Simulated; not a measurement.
Nudged elastic band run: AlBrFH$_{5}$N$_{2}$

Input:

```yaml
crystal:
  periodic: [false, false, false]
  atoms:
    - { symbol: Al, position_ang: [-0.039702, -0.017257, -0.427961] }
    - { symbol: F, position_ang: [-0.098771, 0.71809, 1.070638] }
    - { symbol: "N", position_ang: [1.550479, -0.244128, -1.142161] }
    - { symbol: H, position_ang: [1.741715, -0.669444, -2.037041] }
    - { symbol: H, position_ang: [2.411845, 0.045084, -0.703464] }
    - { symbol: "N", position_ang: [-1.575252, -0.491457, -1.140627] }
    - { symbol: H, position_ang: [-2.470298, -0.344287, -0.69886] }
    - { symbol: H, position_ang: [-1.698854, -0.942165, -2.034993] }
    - { symbol: Br, position_ang: [0.265675, 3.459745, 2.965728] }
    - { symbol: H, position_ang: [0.090866, 2.24262, 2.20764] }
basis:
  gaussian: { orbitals: def2-mTZVP }
hamiltonian:
  xc: pbe0
neb:
  order_check: false
  images: 9
  f_tol: 0.05
  max_iterations: 60
  final_atoms:
    - { symbol: Al, position_ang: [0.00475754, 0.58049382, -0.26585906] }
    - { symbol: F, position_ang: [0.23517397, 0.15527171, 1.74062451] }
    - { symbol: "N", position_ang: [1.55119058, -0.05209125, -0.84781998] }
    - { symbol: H, position_ang: [1.69148563, -0.34947202, -1.80253314] }
    - { symbol: H, position_ang: [2.44360398, 0.07690078, -0.39479351] }
    - { symbol: "N", position_ang: [-1.53867457, -0.02557995, -0.8729664] }
    - { symbol: H, position_ang: [-1.6802536, -0.94574179, -1.26183598] }
    - { symbol: H, position_ang: [-2.40642051, 0.48741715, -0.85045458] }
    - { symbol: Br, position_ang: [-0.2091762, 2.77398864, 0.58507707] }
    - { symbol: H, position_ang: [0.08601618, 1.05561391, 2.02946006] }
  initial_path:
    images:
      - { positions_ang: [[-0.039702, -0.017257, -0.427961], [-0.098771, 0.71809, 1.070638], [1.550479, -0.244128, -1.142161], [1.741715, -0.669444, -2.037041], [2.411845, 0.045084, -0.703464], [-1.575252, -0.491457, -1.140627], [-2.470298, -0.344287, -0.69886], [-1.698854, -0.942165, -2.034993], [0.265675, 3.459745, 2.965728], [0.090866, 2.24262, 2.20764]] }
      - { positions_ang: [[-0.03185196, -0.01126059, -0.33780349], [-0.08222071, 0.60235507, 1.26827626], [1.57428711, -0.20361481, -1.09831104], [1.8214798, -0.72992056, -1.85237646], [2.3535789, 0.20781358, -0.81361716], [-1.59135583, -0.40361076, -1.10203632], [-2.44087166, -0.44804307, -0.71979369], [-1.73954346, -0.60918053, -1.95351761], [0.23403792, 3.29381797, 2.51597494], [0.08016288, 2.05844471, 2.15210357]] }
      - { positions_ang: [[-0.02400192, -0.00526418, -0.24764598], [-0.06567042, 0.48662014, 1.46591452], [1.59809522, -0.16310162, -1.05446108], [1.9012446, -0.79039713, -1.66771192], [2.2953128, 0.37054315, -0.92377031], [-1.60745966, -0.31576452, -1.06344564], [-2.41144531, -0.55179914, -0.74072738], [-1.78023291, -0.27619607, -1.87204223], [0.20240084, 3.12789095, 2.06622188], [0.06945977, 1.87426942, 2.09656713]] }
      - { positions_ang: [[-0.01615188, 0.00073222, -0.15748847], [-0.04912012, 0.3708852, 1.66355278], [1.62190333, -0.12258843, -1.01061112], [1.9810094, -0.85087369, -1.48304738], [2.2370467, 0.53327273, -1.03392347], [-1.62356349, -0.22791828, -1.02485495], [-2.38201897, -0.65555521, -0.76166106], [-1.82092237, 0.0567884, -1.79056684], [0.17076376, 2.96196392, 1.61646883], [0.05875665, 1.69009413, 2.0410307]] }
      - { positions_ang: [[-0.00830184, 0.00672863, -0.06733096], [-0.03256983, 0.25515027, 1.86119104], [1.64571144, -0.08207524, -0.96676117], [2.0607742, -0.91135026, -1.29838284], [2.1787806, 0.69600231, -1.14407663], [-1.63966732, -0.14007203, -0.98626427], [-2.35259263, -0.75931128, -0.78259475], [-1.86161183, 0.38977287, -1.70909145], [0.13912668, 2.7960369, 1.16671577], [0.04805353, 1.50591884, 1.98549427]] }
      - { positions_ang: [[-0.0004518, 0.01272504, 0.02282655], [-0.01601954, 0.13941534, 2.0588293], [1.66951955, -0.04156205, -0.92291121], [2.140539, -0.97182682, -1.1137183], [2.1205145, 0.85873188, -1.25422978], [-1.65577115, -0.05222579, -0.94767359], [-2.32316629, -0.86306736, -0.80352844], [-1.90230129, 0.72275734, -1.62761607], [0.1074896, 2.63010987, 0.71696271], [0.03735041, 1.32174355, 1.92995783]] }
      - { positions_ang: [[0.00059007, 0.1262788, -0.03491058], [0.03421916, 0.14258661, 1.99518834], [1.64585376, -0.04366789, -0.90789296], [2.05072832, -0.84735586, -1.25148127], [2.18513239, 0.70236566, -1.08234253], [-1.63235184, -0.04689662, -0.93273215], [-2.19458375, -0.87960224, -0.89518995], [-2.00312513, 0.6756893, -1.47218377], [0.04415644, 2.65888562, 0.69058558], [0.04708357, 1.26851762, 1.94985828]] }
      - { positions_ang: [[0.00163194, 0.23983255, -0.0926477], [0.08445787, 0.14575789, 1.93154738], [1.62218796, -0.04577373, -0.89287472], [1.96091765, -0.7228849, -1.38924424], [2.24975029, 0.54599944, -0.91045527], [-1.60893252, -0.04156746, -0.91779071], [-2.06600121, -0.89613713, -0.98685145], [-2.10394897, 0.62862126, -1.31675147], [-0.01917672, 2.68766138, 0.66420846], [0.05681672, 1.21529169, 1.96975872]] }
      - { positions_ang: [[0.00267381, 0.35338631, -0.15038482], [0.13469657, 0.14892916, 1.86790642], [1.59852217, -0.04787957, -0.87785647], [1.87110697, -0.59841394, -1.5270072], [2.31436819, 0.38963322, -0.73856802], [-1.5855132, -0.03623829, -0.90284928], [-1.93741868, -0.91267201, -1.07851296], [-2.20477282, 0.58155322, -1.16131918], [-0.08250988, 2.71643713, 0.63783133], [0.06654987, 1.16206577, 1.98965917]] }
      - { positions_ang: [[0.00371567, 0.46694006, -0.20812194], [0.18493527, 0.15210044, 1.80426546], [1.57485638, -0.04998541, -0.86283823], [1.7812963, -0.47394298, -1.66477017], [2.37898608, 0.233267, -0.56668076], [-1.56209389, -0.03090912, -0.88790784], [-1.80883614, -0.9292069, -1.17017447], [-2.30559666, 0.53448519, -1.00588688], [-0.14584304, 2.74521288, 0.6114542], [0.07628303, 1.10883984, 2.00955962]] }
      - { positions_ang: [[0.00475754, 0.58049382, -0.26585906], [0.23517397, 0.15527171, 1.74062451], [1.55119058, -0.05209125, -0.84781998], [1.69148563, -0.34947202, -1.80253314], [2.44360398, 0.07690078, -0.39479351], [-1.53867457, -0.02557995, -0.8729664], [-1.6802536, -0.94574179, -1.26183598], [-2.40642051, 0.48741715, -0.85045458], [-0.2091762, 2.77398864, 0.58507707], [0.08601618, 1.05561391, 2.02946006]] }
```

Command:

```bash
$ dft run input.yaml --threads 4 --pin off --max-ram 5120MiB --backend cpu --events-out ev --progress --plain --runs-dir out
```

Output, in part (warnings, iteration lines, the closing report on the highest movable image, with atoms numbered from 0):

```
NEB end point (image 0): max|allowed force component| = 2.897e-2 eV/Å (the criterion of neb.relax_end_points is 1.000e-2)
NEB end point (image 10): max|allowed force component| = 2.502e-2 eV/Å (the criterion of neb.relax_end_points is 1.000e-2)
NEB iter   1: max|band force component| = 1.537e1 eV/Å  barrier→ = 3.4832 eV  barrier← = 3.4682 eV  Δτ_max = 0.2000 Å  (299 SCF iters)
NEB iter   2: max|band force component| = 1.740e0 eV/Å  barrier→ = 0.8679 eV  barrier← = 0.8530 eV  Δτ_max = 0.2000 Å  (268 SCF iters)
NEB iter   3: max|band force component| = 9.110e-1 eV/Å  barrier→ = 0.5412 eV  barrier← = 0.5263 eV  Δτ_max = 0.1992 Å  (264 SCF iters)
NEB iter   4: max|band force component| = 8.114e-1 eV/Å  barrier→ = 0.4267 eV  barrier← = 0.4118 eV  Δτ_max = 0.1986 Å  (261 SCF iters)
NEB iter   5: max|band force component| = 5.887e-1 eV/Å  barrier→ = 0.3657 eV  barrier← = 0.3507 eV  Δτ_max = 0.1976 Å  (264 SCF iters)
NEB iter   6: max|band force component| = 5.225e-1 eV/Å  barrier→ = 0.3388 eV  barrier← = 0.3238 eV  Δτ_max = 0.1671 Å  (265 SCF iters)
NEB iter   7: max|band force component| = 3.031e-1 eV/Å  barrier→ = 0.3041 eV  barrier← = 0.2891 eV  CI = image 5  Δτ_max = 0.1529 Å  (272 SCF iters)
NEB iter   8: max|band force component| = 2.634e-1 eV/Å  barrier→ = 0.2819 eV  barrier← = 0.2669 eV  CI = image 5  Δτ_max = 0.0868 Å  (253 SCF iters)
NEB iter   9: max|band force component| = 1.385e-1 eV/Å  barrier→ = 0.2760 eV  barrier← = 0.2611 eV  CI = image 5  Δτ_max = 0.1116 Å  (257 SCF iters)
NEB iter  10: max|band force component| = 4.392e-1 eV/Å  barrier→ = 0.2750 eV  barrier← = 0.2600 eV  CI = image 5  Δτ_max = 0.0557 Å  (264 SCF iters)
NEB iter  11: max|band force component| = 6.211e-2 eV/Å  barrier→ = 0.2737 eV  barrier← = 0.2587 eV  CI = image 5  Δτ_max = 0.1093 Å  (258 SCF iters)
NEB iter  12: max|band force component| = 9.001e-2 eV/Å  barrier→ = 0.2734 eV  barrier← = 0.2584 eV  CI = image 5  Δτ_max = 0.0258 Å  (254 SCF iters)
NEB iter  13: max|band force component| = 2.986e-2 eV/Å  barrier→ = 0.2733 eV  barrier← = 0.2583 eV  CI = image 5  Δτ_max = 0.0000 Å  (470 SCF iters)
Total energy: -82410.41293151 eV, -3028.5268154488 hartree
Atom 0 at     0.011597     0.279640    -0.110929 Å, force     0.004600     0.000759     0.005060 eV/Å
Atom 1 at    -0.136151     0.039734     1.649667 Å, force     0.001533     0.007153    -0.001641 eV/Å
Atom 2 at     1.577831     0.078461    -0.897397 Å, force    -0.002990     0.001757     0.004882 eV/Å
Atom 3 at     1.771794    -0.634002    -1.584885 Å, force     0.003668    -0.001032    -0.004587 eV/Å
Atom 4 at     2.413575     0.601296    -0.686641 Å, force     0.004432     0.000982    -0.000191 eV/Å
Atom 5 at    -1.520532    -0.167235    -0.860190 Å, force    -0.005661    -0.003125    -0.001305 eV/Å
Atom 6 at    -2.373552    -0.342018    -0.350798 Å, force    -0.004784    -0.001685     0.000997 eV/Å
Atom 7 at    -1.709791    -0.115175    -1.849475 Å, force    -0.001666     0.001545    -0.004019 eV/Å
Atom 8 at     0.165229     2.689597     0.958977 Å, force     0.001707    -0.004828    -0.001301 eV/Å
Atom 9 at    -0.022297     1.326502     1.790570 Å, force    -0.000838    -0.001525     0.002106 eV/Å
Dipole moment:    -0.006152    -0.073765    -0.240625 e Å
```

The run converged. The profile has 2 maxima (images 5, 8) with wells between them (image 6): this band takes more than one step, which may be the mechanism or a detour left from its start path. A vibrational analysis at the climbing image gives one clearly imaginary mode, 519i cm⁻¹: a first-order saddle point. The orbitals stay closed-shell, which can raise the energy where a bond breaks towards radicals; this wasn't checked here.

Final band (atoms are numbered from 1 in the order of the input):

| image | path coordinate (Å) | energy (kJ/mol) | Br9–H10 (Å) | Al1–Br9 (Å) | F2–H10 (Å) |
| --- | --- | --- | --- | --- | --- |
| 0 | 0.00 | 0.0 | 1.44 | 4.87 | 1.91 |
| 1 | 0.75 | 0.5 | 1.44 | 4.54 | 1.90 |
| 2 | 1.49 | 2.0 | 1.44 | 4.13 | 1.93 |
| 3 | 2.24 | 4.1 | 1.44 | 3.61 | 2.05 |
| 4 | 2.98 | 8.4 | 1.45 | 3.03 | 1.97 |
| 5 | 3.73 | 26.4 | 1.61 | 2.64 | 1.30 |
| 6 | 4.41 | 1.8 | 2.18 | 2.38 | 0.97 |
| 7 | 5.09 | 6.1 | 2.24 | 2.37 | 0.96 |
| 8 | 5.77 | 9.4 | 2.32 | 2.35 | 0.95 |
| 9 | 6.45 | 4.6 | 2.36 | 2.35 | 0.95 |
| 10 | 7.13 | 1.4 | 2.26 | 2.36 | 0.96 |

The run took 4 min on 4 threads of Arm Neoverse V2, on a shared host, peak memory 0.34 GiB.
